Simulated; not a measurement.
Values are calculated unless marked as measured or tabulated.
Excited configurations of Rn: one electron is placed in a higher orbital outside [Hg] 6p5. The ground configuration is [Rn]. Code: a radial shooting solver on a logarithmic mesh with Libxc functionals. Model: Dirac Kohn-Sham, PBE, spin-unpolarised, spherical densities, point nucleus; open shells fill j = l - 1/2 first. Excitation = E - E(ground); binding = E(ion) - E, where the ion is the core of charge +1; n* = 1/sqrt(2 binding) in atomic units, and the quantum defect is n - n*.

[
 {"outer orbital": "6d3/2", "excitation (eV)": "8.616", "binding (eV)": "2.075", "n*": "2.560", "quantum defect": "3.440", "eigenvalue (eV)": "-0.621", "<r> (bohr)": "7.243"},
 {"outer orbital": "6f5/2", "excitation (eV)": "10.054", "binding (eV)": "0.637", "n*": "4.621", "quantum defect": "1.379", "eigenvalue (eV)": "-0.366", "<r> (bohr)": "28.82"},
 {"outer orbital": "7s1/2", "excitation (eV)": "6.828", "binding (eV)": "3.864", "n*": "1.877", "quantum defect": "5.123", "eigenvalue (eV)": "-2.094", "<r> (bohr)": "5.736"},
 {"outer orbital": "7p1/2", "excitation (eV)": "8.178", "binding (eV)": "2.514", "n*": "2.327", "quantum defect": "4.673", "eigenvalue (eV)": "-1.297", "<r> (bohr)": "7.740"},
 {"outer orbital": "7d3/2", "excitation (eV)": "9.444", "binding (eV)": "1.248", "n*": "3.302", "quantum defect": "3.698", "eigenvalue (eV)": "-0.668", "<r> (bohr)": "14.67"},
 {"outer orbital": "7f5/2", "excitation (eV)": "10.229", "binding (eV)": "0.463", "n*": "5.421", "quantum defect": "1.579", "eigenvalue (eV)": "-0.288", "<r> (bohr)": "43.05"}
]

The Delta-SCF ionisation energy is 10.692 eV (NIST Atomic Spectra Database: 10.749 eV, measured). Self-interaction in the functional shifts the binding energies and quantum defects, so they are the method's values and not measured ones. Spin polarisation and multiplet splitting are left out, so open shells lie too high by an amount that depends on their filling.

Beside tabulated values, note that spin-unpolarised runs miss the spin-polarisation part of the exchange energy of open shells.

Time and hardware: 8 timed runs behind this took 0.25 to 0.46 s of wall time each (median 0.29 s), on one thread (processor not recorded).
